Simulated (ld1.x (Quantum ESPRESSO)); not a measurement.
**How hard is this praseodymium TM semilocal potential?**

- Element: Pr (Z = 59)
- Generator: ld1.x (Quantum ESPRESSO) 7.5
- Type: norm-conserving Troullier–Martins (semilocal form)
- Functional: PBEsol
- Relativity: scalar-relativistic
- Frozen core: [Kr] 4d10
- Valence charge: 13
- Reference configuration: 4f2 5s2 5p6 5d0 6s0 6p0 (charge +3)
- Partial waves: 5s (bound): rc 2.00 bohr; 5p (bound): rc 2.30 bohr; 5d (bound, empty): rc 3.00 bohr; 4f (bound): rc 1.30 bohr
- Local potential: the f channel
- Core correction: a·sin(br)/r model core, default radius (core density twice the valence density)

The pseudo-atom Hamiltonian at the reference potential is diagonalised in spherical Bessel functions j_l(qr) that vanish at 20 bohr, with q² up to the cutoff. All-electron valence levels (Ry): 5s -4.8238, 6s -1.5321, 5p -3.4573, 6p -1.1859, 5d -1.7543, 4f -2.1932.

Task: How do the lowest levels (Ry) of each channel move with the cutoff, and are there ghosts?

Result:

```
cutoff (Ry)     s #1     s #2     s #3     p #1     p #2     p #3     d #1     d #2     f #1  Σ f·Δε (mRy)
          8  -4.6480  -1.5615  -0.7514  -3.4298  -1.1837  -0.6031  -1.7084  -0.7285  -0.7329        3438.2
         15  -4.7939  -1.5833  -0.7568  -3.4489  -1.2033  -0.6126  -1.7535  -0.7453  -0.7798        2938.3
         21  -4.8126  -1.5953  -0.7619  -3.4553  -1.2040  -0.6128  -1.7543  -0.7458  -0.7991        2824.1
         35  -4.8205  -1.5964  -0.7625  -3.4571  -1.2048  -0.6131  -1.7543  -0.7458  -0.8418        2711.9
         45  -4.8233  -1.5973  -0.7628  -3.4573  -1.2048  -0.6131  -1.7543  -0.7458  -0.8798        2629.1
         60  -4.8236  -1.5975  -0.7629  -3.4573  -1.2049  -0.6131  -1.7543  -0.7458  -0.9790        2430.2
         90  -4.8238  -1.5976  -0.7630  -3.4573  -1.2049  -0.6131  -1.7543  -0.7458  -1.5362        1315.1
        110  -4.8238  -1.5976  -0.7630  -3.4573  -1.2049  -0.6131  -1.7543  -0.7458  -1.9265         534.6
        160  -4.8238  -1.5976  -0.7630  -3.4573  -1.2049  -0.6131  -1.7543  -0.7458  -2.1805          26.5
        200  -4.8238  -1.5976  -0.7630  -3.4573  -1.2049  -0.6131  -1.7543  -0.7458  -2.1930           1.6
        300  -4.8238  -1.5976  -0.7630  -3.4573  -1.2049  -0.6131  -1.7543  -0.7458  -2.1936           0.2
        400  -4.8238  -1.5976  -0.7630  -3.4573  -1.2049  -0.6131  -1.7543  -0.7458  -2.1938           0.0
```

Result: no extra level below or beside the all-electron valence levels (s, p, d, f tested); the semilocal form is local in each channel, so this says nothing of the separable form that plane-wave codes build from it; 10 mRy is reached at 180 Ry and 1 mRy at 230 Ry.

2 of 7 tests not solved or not reliable.

The run behind this took 2.5 s (wall time) on one thread (processor not recorded).
